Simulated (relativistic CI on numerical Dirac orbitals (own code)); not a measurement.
## U⁵⁺: 5d photoemission

Computed with this model: Dirac-Coulomb-Breit CI, orbitals from a KLI potential per configuration, model QED, valence Slater integrals scaled by 0.9, multiplet model of photoemission in the sudden approximation; configurations [Rn] 5f → [Xe] 4f14 5d9 5f 6s2 6p6; 300 K; Lorentzian 1.12 eV and Gaussian 0.6 eV FWHM. Energies are those of the free ion, without screening or charge transfer. The energies are binding energies and can lie tens of eV above those of solids. S is read from ⟨S²⟩ = S(S + 1).

free ion: ground-state S = 0.50, centroid 164.81 eV. Peaks (eV, height): 160.6 (92), 161.6 (100), 165.0 (17), 168.6 (62), 170.8 (37), 186.6 (9).

Strongest unbroadened transitions for free ion:

| Energy (eV) | Relative strength |
| --- | --- |
| 157.74 | 9.2 |
| 158.59 | 23.8 |
| 160.09 | 24.2 |
| 160.44 | 100.0 |
| 161.48 | 52.7 |
| 161.51 | 21.6 |
| 161.87 | 77.3 |
| 162.57 | 5.5 |
| 163.69 | 11.8 |
| 165.05 | 15.2 |
| 168.44 | 80.6 |
| 168.54 | 14.6 |
| 169.56 | 31.5 |
| 170.01 | 0.8 |
| 170.67 | 29.8 |
| 171.35 | 1.8 |
| 171.42 | 34.2 |
| 186.57 | 16.1 |
